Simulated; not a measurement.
## Nudged elastic band run: CH4FNSSi

Input:

```yaml
crystal:
  periodic: [false, false, false]
  atoms:
    - { symbol: F, position_ang: [0.04673, 2.224783, 0.46036] }
    - { symbol: C, position_ang: [0.228569, 1.110211, -0.336029] }
    - { symbol: "N", position_ang: [0.7217, -0.014833, 0.381588] }
    - { symbol: Si, position_ang: [-0.555046, -1.187892, 0.156147] }
    - { symbol: S, position_ang: [-1.419382, 0.445066, -0.966917] }
    - { symbol: H, position_ang: [0.852132, 1.446272, -1.196278] }
    - { symbol: H, position_ang: [1.675372, -0.010874, 0.747735] }
    - { symbol: H, position_ang: [-0.178336, -2.400556, -0.650615] }
    - { symbol: H, position_ang: [-1.28324, -1.658576, 1.386909] }
basis:
  gaussian: { orbitals: def2-SVP }
hamiltonian:
  xc: pbe
  dispersion: d4
neb:
  order_check: false
  images: 7
  f_tol: 0.03
  max_iterations: 60
  final_atoms:
    - { symbol: F, position_ang: [-0.147508, 1.4465622, 0.94851821] }
    - { symbol: C, position_ang: [0.11691065, 0.85556826, -0.27013828] }
    - { symbol: "N", position_ang: [0.68074597, -0.49262592, 0.05027998] }
    - { symbol: Si, position_ang: [-1.10298821, -1.56275218, -0.1880757] }
    - { symbol: S, position_ang: [-1.32938, 0.48331085, -1.28082587] }
    - { symbol: H, position_ang: [0.85461323, 1.50854869, -0.79184706] }
    - { symbol: H, position_ang: [1.36735713, -0.78075855, -0.66234658] }
    - { symbol: H, position_ang: [1.1495112, -0.48499184, 0.97179482] }
    - { symbol: H, position_ang: [-1.50076296, -1.01926052, 1.20554047] }
  initial_path:
    images:
      - { positions_ang: [[0.04673, 2.224783, 0.46036], [0.228569, 1.110211, -0.336029], [0.7217, -0.014833, 0.381588], [-0.555046, -1.187892, 0.156147], [-1.419382, 0.445066, -0.966917], [0.852132, 1.446272, -1.196278], [1.675372, -0.010874, 0.747735], [-0.178336, -2.400556, -0.650615], [-1.28324, -1.658576, 1.386909]] }
      - { positions_ang: [[-0.05346727, 2.0598886, 0.56886859], [0.21621823, 1.08825653, -0.2955299], [0.7180515, -0.08680334, 0.31766276], [-0.58283786, -1.17886831, 0.14782797], [-1.32516215, 0.40640531, -1.06712455], [0.86529807, 1.51151533, -1.06262758], [1.57621601, -0.17250931, 0.39402447], [0.00698604, -2.20173641, -0.41699912], [-1.33280357, -1.47254739, 1.39679737]] }
      - { positions_ang: [[-0.15366453, 1.8949942, 0.67737717], [0.20386745, 1.06630206, -0.2550308], [0.714403, -0.15877368, 0.25373752], [-0.61062972, -1.16984463, 0.13950894], [-1.23094231, 0.36774461, -1.16733211], [0.87846415, 1.57675866, -0.92897716], [1.47706002, -0.33414463, 0.04031393], [0.19230808, -2.00291682, -0.18338324], [-1.38236714, -1.28651878, 1.40668574]] }
      - { positions_ang: [[-0.2538618, 1.73009979, 0.78588576], [0.19151668, 1.0443476, -0.2145317], [0.7107545, -0.23074403, 0.18981228], [-0.63842158, -1.16082094, 0.13118991], [-1.13672246, 0.32908392, -1.26753966], [0.89163022, 1.64200199, -0.79532674], [1.37790403, -0.49577994, -0.3133966], [0.37763012, -1.80409723, 0.05023264], [-1.43193071, -1.10049017, 1.41657411]] }
      - { positions_ang: [[-0.35405907, 1.56520539, 0.89439435], [0.17916591, 1.02239313, -0.1740326], [0.707106, -0.30271437, 0.12588704], [-0.66621344, -1.15179725, 0.12287089], [-1.04250262, 0.29042323, -1.36774721], [0.90479629, 1.70724532, -0.66167632], [1.27874804, -0.65741525, -0.66710713], [0.56295216, -1.60527764, 0.28384852], [-1.48149428, -0.91446156, 1.42646247]] }
      - { positions_ang: [[-0.3024213, 1.53554459, 0.90792531], [0.16360209, 0.98068691, -0.19805902], [0.700516, -0.35019226, 0.10698527], [-0.77540713, -1.25453598, 0.04513424], [-1.11422196, 0.33864513, -1.34601688], [0.89225053, 1.65757116, -0.694219], [1.30090032, -0.68825107, -0.66591699], [0.70959192, -1.32520619, 0.45583509], [-1.48631145, -0.9406613, 1.37123197]] }
      - { positions_ang: [[-0.25078353, 1.5058838, 0.92145628], [0.14803828, 0.93898069, -0.22208544], [0.69392599, -0.39767015, 0.08808351], [-0.88460083, -1.35727471, -0.03260241], [-1.18594131, 0.38686704, -1.32428654], [0.87970476, 1.607897, -0.72676169], [1.32305259, -0.7190869, -0.66472685], [0.85623168, -1.04513474, 0.62782167], [-1.49112862, -0.96686104, 1.31600147]] }
      - { positions_ang: [[-0.19914577, 1.476223, 0.93498725], [0.13247447, 0.89727448, -0.24611186], [0.68733598, -0.44514803, 0.06918175], [-0.99379452, -1.46001345, -0.11033905], [-1.25766065, 0.43508895, -1.30255621], [0.86715899, 1.55822285, -0.75930438], [1.34520486, -0.74992272, -0.66353672], [1.00287144, -0.76506329, 0.79980824], [-1.49594579, -0.99306078, 1.26077097]] }
      - { positions_ang: [[-0.147508, 1.4465622, 0.94851821], [0.11691065, 0.85556826, -0.27013828], [0.68074597, -0.49262592, 0.05027998], [-1.10298821, -1.56275218, -0.1880757], [-1.32938, 0.48331085, -1.28082587], [0.85461323, 1.50854869, -0.79184706], [1.36735713, -0.78075855, -0.66234658], [1.1495112, -0.48499184, 0.97179482], [-1.50076296, -1.01926052, 1.20554047]] }
```

Run as:

```bash
$ dft run input.yaml --threads 2 --pin off --max-ram 3072MiB --backend cpu --events-out ev --progress --plain --runs-dir out
```

Output, in part (warnings, iteration lines, the closing report on the highest movable image, with atoms numbered from 0):

```
NEB end point (image 0): max|allowed force component| = 1.642e-2 eV/Å (the criterion of neb.relax_end_points is 1.000e-2)
NEB end point (image 8): max|allowed force component| = 1.413e-2 eV/Å (the criterion of neb.relax_end_points is 1.000e-2)
NEB iter   1: max|band force component| = 1.727e1 eV/Å  barrier→ = 5.7319 eV  barrier← = 4.6154 eV  Δτ_max = 0.1992 Å  (259 SCF iters)
NEB iter   2: max|band force component| = 4.812e0 eV/Å  barrier→ = 4.3713 eV  barrier← = 3.2548 eV  Δτ_max = 0.1955 Å  (236 SCF iters)
NEB iter   3: max|band force component| = 2.297e0 eV/Å  barrier→ = 4.0119 eV  barrier← = 2.8954 eV  Δτ_max = 0.1909 Å  (219 SCF iters)
NEB iter   4: max|band force component| = 1.760e0 eV/Å  barrier→ = 3.8011 eV  barrier← = 2.6846 eV  Δτ_max = 0.1004 Å  (215 SCF iters)
NEB iter   5: max|band force component| = 8.990e-1 eV/Å  barrier→ = 3.6497 eV  barrier← = 2.5332 eV  Δτ_max = 0.2000 Å  (211 SCF iters)
NEB iter   6: max|band force component| = 1.164e0 eV/Å  barrier→ = 3.5919 eV  barrier← = 2.4754 eV  Δτ_max = 0.1028 Å  (220 SCF iters)
NEB iter   7: max|band force component| = 5.957e-1 eV/Å  barrier→ = 3.4057 eV  barrier← = 2.2892 eV  Δτ_max = 0.2000 Å  (213 SCF iters)
NEB iter   8: max|band force component| = 1.734e0 eV/Å  barrier→ = 3.0373 eV  barrier← = 1.9208 eV  Δτ_max = 0.0990 Å  (227 SCF iters)
NEB iter   9: max|band force component| = 6.431e-1 eV/Å  barrier→ = 3.0969 eV  barrier← = 1.9804 eV  Δτ_max = 0.1981 Å  (214 SCF iters)
NEB iter  10: max|band force component| = 2.030e0 eV/Å  barrier→ = 3.3821 eV  barrier← = 2.2656 eV  Δτ_max = 0.1031 Å  (226 SCF iters)
NEB iter  11: max|band force component| = 4.796e-1 eV/Å  barrier→ = 3.4321 eV  barrier← = 2.3156 eV  CI = image 4  Δτ_max = 0.1992 Å  (210 SCF iters)
NEB iter  12: max|band force component| = 7.212e-1 eV/Å  barrier→ = 3.4294 eV  barrier← = 2.3129 eV  CI = image 4  Δτ_max = 0.0996 Å  (226 SCF iters)
NEB iter  13: max|band force component| = 6.320e-1 eV/Å  barrier→ = 3.4043 eV  barrier← = 2.2878 eV  CI = image 4  Δτ_max = 0.1014 Å  (209 SCF iters)
NEB iter  14: max|band force component| = 4.898e-1 eV/Å  barrier→ = 3.3617 eV  barrier← = 2.2451 eV  CI = image 4  Δτ_max = 0.1016 Å  (209 SCF iters)
NEB iter  15: max|band force component| = 6.414e-1 eV/Å  barrier→ = 3.3031 eV  barrier← = 2.1866 eV  CI = image 4  Δτ_max = 0.0512 Å  (209 SCF iters)
NEB iter  16: max|band force component| = 4.404e-1 eV/Å  barrier→ = 3.2685 eV  barrier← = 2.1520 eV  CI = image 4  Δτ_max = 0.0993 Å  (211 SCF iters)
NEB iter  17: max|band force component| = 4.539e-1 eV/Å  barrier→ = 3.1867 eV  barrier← = 2.0702 eV  CI = image 4  Δτ_max = 0.0991 Å  (210 SCF iters)
NEB iter  18: max|band force component| = 5.516e-1 eV/Å  barrier→ = 3.0925 eV  barrier← = 1.9760 eV  CI = image 4  Δτ_max = 0.1013 Å  (209 SCF iters)
NEB iter  19: max|band force component| = 6.783e-1 eV/Å  barrier→ = 2.9904 eV  barrier← = 1.8739 eV  CI = image 4  Δτ_max = 0.1000 Å  (210 SCF iters)
NEB iter  20: max|band force component| = 7.401e-1 eV/Å  barrier→ = 2.8891 eV  barrier← = 1.7726 eV  CI = image 4  Δτ_max = 0.1013 Å  (209 SCF iters)
NEB iter  21: max|band force component| = 7.020e-1 eV/Å  barrier→ = 2.7975 eV  barrier← = 1.6810 eV  CI = image 4  Δτ_max = 0.0999 Å  (206 SCF iters)
NEB iter  22: max|band force component| = 5.338e-1 eV/Å  barrier→ = 2.7251 eV  barrier← = 1.6086 eV  CI = image 4  Δτ_max = 0.1002 Å  (208 SCF iters)
NEB iter  23: max|band force component| = 4.275e-1 eV/Å  barrier→ = 2.6792 eV  barrier← = 1.5627 eV  CI = image 4  Δτ_max = 0.1026 Å  (204 SCF iters)
NEB iter  24: max|band force component| = 7.030e-1 eV/Å  barrier→ = 2.6474 eV  barrier← = 1.5309 eV  CI = image 4  Δτ_max = 0.0503 Å  (207 SCF iters)
NEB iter  25: max|band force component| = 4.010e-1 eV/Å  barrier→ = 2.6327 eV  barrier← = 1.5162 eV  CI = image 4  Δτ_max = 0.0971 Å  (209 SCF iters)
NEB iter  26: max|band force component| = 3.404e-1 eV/Å  barrier→ = 2.6275 eV  barrier← = 1.5110 eV  CI = image 4  Δτ_max = 0.1006 Å  (206 SCF iters)
NEB iter  27: max|band force component| = 3.192e-1 eV/Å  barrier→ = 2.6251 eV  barrier← = 1.5085 eV  CI = image 4  Δτ_max = 0.0974 Å  (209 SCF iters)
NEB iter  28: max|band force component| = 4.634e-1 eV/Å  barrier→ = 2.6249 eV  barrier← = 1.5084 eV  CI = image 4  Δτ_max = 0.0496 Å  (213 SCF iters)
NEB iter  29: max|band force component| = 1.862e-1 eV/Å  barrier→ = 2.6247 eV  barrier← = 1.5082 eV  CI = image 4  Δτ_max = 0.0983 Å  (215 SCF iters)
NEB iter  30: max|band force component| = 3.174e-1 eV/Å  barrier→ = 2.6246 eV  barrier← = 1.5081 eV  CI = image 4  Δτ_max = 0.0509 Å  (179 SCF iters)
NEB iter  31: max|band force component| = 1.503e-1 eV/Å  barrier→ = 2.6246 eV  barrier← = 1.5081 eV  CI = image 4  Δτ_max = 0.0668 Å  (178 SCF iters)
NEB iter  32: max|band force component| = 9.947e-2 eV/Å  barrier→ = 2.6246 eV  barrier← = 1.5081 eV  CI = image 4  Δτ_max = 0.1003 Å  (176 SCF iters)
NEB iter  33: max|band force component| = 1.511e-1 eV/Å  barrier→ = 2.6246 eV  barrier← = 1.5081 eV  CI = image 4  Δτ_max = 0.0338 Å  (164 SCF iters)
NEB iter  34: max|band force component| = 1.010e-1 eV/Å  barrier→ = 2.6246 eV  barrier← = 1.5081 eV  CI = image 4  Δτ_max = 0.0499 Å  (159 SCF iters)
NEB iter  35: max|band force component| = 6.819e-2 eV/Å  barrier→ = 2.6246 eV  barrier← = 1.5081 eV  CI = image 4  Δτ_max = 0.0368 Å  (157 SCF iters)
NEB iter  36: max|band force component| = 1.276e-1 eV/Å  barrier→ = 2.6246 eV  barrier← = 1.5081 eV  CI = image 4  Δτ_max = 0.0185 Å  (155 SCF iters)
NEB iter  37: max|band force component| = 3.729e-2 eV/Å  barrier→ = 2.6246 eV  barrier← = 1.5081 eV  CI = image 4  Δτ_max = 0.0338 Å  (156 SCF iters)
NEB iter  38: max|band force component| = 4.096e-2 eV/Å  barrier→ = 2.6246 eV  barrier← = 1.5081 eV  CI = image 4  Δτ_max = 0.0169 Å  (155 SCF iters)
NEB iter  39: max|band force component| = 4.523e-2 eV/Å  barrier→ = 2.6246 eV  barrier← = 1.5081 eV  CI = image 4  Δτ_max = 0.0170 Å  (157 SCF iters)
NEB iter  40: max|band force component| = 2.505e-2 eV/Å  barrier→ = 2.6246 eV  barrier← = 1.5081 eV  CI = image 4  Δτ_max = 0.0000 Å  (364 SCF iters)
Total energy: -23995.82684808 eV, -881.8303717113 hartree
Atom 0 at     0.251794     1.978192     0.581224 Å, force    -0.000000    -0.000016    -0.000013 eV/Å
Atom 1 at     0.210046     0.971427    -0.372801 Å, force     0.000001     0.000022     0.000018 eV/Å
Atom 2 at     0.682473    -0.267809     0.177451 Å, force     0.000027     0.000039    -0.000005 eV/Å
Atom 3 at    -0.904686    -1.386043     0.101520 Å, force    -0.000009    -0.000012    -0.000004 eV/Å
Atom 4 at    -1.522190     0.531001    -0.847291 Å, force    -0.000009    -0.000003    -0.000005 eV/Å
Atom 5 at     0.788778     1.347394    -1.246447 Å, force    -0.000004    -0.000005    -0.000006 eV/Å
Atom 6 at     1.559720    -0.280237     0.712486 Å, force    -0.000005    -0.000027     0.000007 eV/Å
Atom 7 at     0.567548    -1.436648    -0.608194 Å, force    -0.000004     0.000004     0.000007 eV/Å
Atom 8 at    -1.544984    -1.503675     1.484951 Å, force     0.000002    -0.000001     0.000000 eV/Å
Dipole moment:     0.495387    -0.214188     0.067092 e Å
```

It converged. The profile has 2 maxima (images 4, 7) with wells between them (image 6): this band takes more than one step, which may be the mechanism or a detour left from its start path. A vibrational analysis at the climbing image gives one clearly imaginary mode, 1375i cm⁻¹: a first-order saddle point. The orbitals stay closed-shell, which can raise the energy where a bond breaks towards radicals; this wasn't checked here.

Final band (atoms are numbered from 1 in the order of the input):

```json
{"image": "0", "path coordinate (Å)": "0.00", "energy (kJ/mol)": "0.0", "Si4–H8 (Å)": "1.50", "N3–H8 (Å)": "2.75"}
{"image": "1", "path coordinate (Å)": "0.41", "energy (kJ/mol)": "8.2", "Si4–H8 (Å)": "1.50", "N3–H8 (Å)": "2.58"}
{"image": "2", "path coordinate (Å)": "0.82", "energy (kJ/mol)": "65.9", "Si4–H8 (Å)": "1.49", "N3–H8 (Å)": "2.22"}
{"image": "3", "path coordinate (Å)": "1.23", "energy (kJ/mol)": "177.9", "Si4–H8 (Å)": "1.52", "N3–H8 (Å)": "1.82"}
{"image": "4", "path coordinate (Å)": "1.64", "energy (kJ/mol)": "253.2", "Si4–H8 (Å)": "1.64", "N3–H8 (Å)": "1.41"}
{"image": "5", "path coordinate (Å)": "3.48", "energy (kJ/mol)": "141.5", "Si4–H8 (Å)": "3.45", "N3–H8 (Å)": "1.02"}
{"image": "6", "path coordinate (Å)": "5.33", "energy (kJ/mol)": "125.4", "Si4–H8 (Å)": "3.28", "N3–H8 (Å)": "1.03"}
{"image": "7", "path coordinate (Å)": "7.18", "energy (kJ/mol)": "158.0", "Si4–H8 (Å)": "2.78", "N3–H8 (Å)": "1.03"}
{"image": "8", "path coordinate (Å)": "9.03", "energy (kJ/mol)": "107.7", "Si4–H8 (Å)": "2.75", "N3–H8 (Å)": "1.03"}
```

Run time: 2.7 min on 2 threads of AMD EPYC 9R45 96-Core Processor (Zen 5) (shared host), peak memory 0.16 GiB.
